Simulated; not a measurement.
Reaction (hydrogenolysis of the Si–Cl bond): `CN[SiH](Cl)Cl` + H₂ → `CN[SiH2]Cl` + HCl

Calculated with an electronic-structure code (gas phase, PBE0-D4/def2-TZVP geometries, no zero-point term in ΔE). CCSD(T)/CBS adds triple-zeta CCSD(T) − MP2 to the extrapolated MP2 energy (def2 sets, frozen cores). This one scheme is used for every species. Functionals use def2-TZVPP. Each species was taken in one conformer, which may not be the lowest.

```json
{"level": "BLYP", "ΔE (kcal/mol)": "17.0"}
{"level": "r2SCAN0", "ΔE (kcal/mol)": "20.2"}
```

What does CCSD(T)/CBS give? (Estimate.)

Computed: +19.9 kcal/mol. The listed levels differ from it by -2.9, 0.3 kcal/mol.

What do rigid-rotor, harmonic-oscillator terms from PBE0-D4/def2-TZVP frequencies (298.15 K, 1 bar) make of the CCSD(T)/CBS value? (Best estimate.)

The program gave: ΔZPE = +2.0 kcal/mol, ΔH = +21.2 kcal/mol, ΔS = 23 J/(mol·K), ΔG = +19.6 kcal/mol.

Largest T1 diagnostic among the species: 0.010.

At CCSD(T), def2-SVP lies −4.0 kcal/mol from the extrapolated value and def2-TZVPP −1.3 kcal/mol. The D4 term adds +2.3 kcal/mol with B3LYP and +1.2 kcal/mol with PBE0; it sums over pairs of atoms, weighted by their polarisabilities, and B3LYP, whose exchange is more repulsive, gets the larger term. Leaving LDA and LC-ωPBE aside and taking each functional with its dispersion term where it has one, the values, not all of them listed here, spread over 2.5 kcal/mol, from B2PLYP to r2SCAN-D4. LDA lies +0.8 kcal/mol from PBE without D4.

CCSD(T)/CBS has its own doubt, a few kJ/mol and more with outer-core shells, so smaller differences from it don't rank the levels.

B3LYP here is the variant with VWN-RPA as its local correlation; programs differ in this.

Wall-clock times of runs on species here (2 to 10 atoms): PBE0-D4/def2-TZVPP single point (4 runs), 0.05 to 3.6 s each; r2SCAN-D4/def2-TZVPP single point (4 runs), 0.2 to 5.5 s each; PBE0-D4/def2-TZVP relaxation (4 runs), 0.15 to 29 s each; PBE0-D4/def2-TZVP vibrational analysis (4 runs), 0.15 s to 2.5 min each. They ran on 2 to 4 threads of Intel Xeon Platinum 8488C (where recorded). Some hosts were shared, so the times are rough. The program was a development build.
